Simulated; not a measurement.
Molecule: CHO, charge 0, multiplicity 2. 
Geometry from a B3LYP-D3(BJ)/def2-TZVP optimisation:
SMILES: [CH][O]
```xyz
3

C     -0.0532    -0.0464    -0.5816
O     -0.0624     0.0024     0.5892
H      0.8184     0.2590    -1.2239
```
Charge 0, spin multiplicity 2.

Property: vertical ionisation energy (to the singlet state of charge +1; each state is the SCF solution reached for its spin; for the singlet the Hartree-Fock reference is unstable and T1 is 0.023), in eV. Cores are frozen in the correlated levels unless marked. Open shells are spin-unrestricted. No spin-orbit coupling. Non-relativistic. CBS(X,Y): correlation extrapolated as X^-3; Hartree-Fock from the larger set.

```
level             program  vertical ionisation energy (eV)
----------------  -------  -------------------------------
SVWN5/def2-TZVPD  unnamed                             9.47
```

Question: Predict the CCSD(T)/CBS(aug-cc-pVTZ,aug-cc-pVQZ) result.

Answer: 9.27 eV
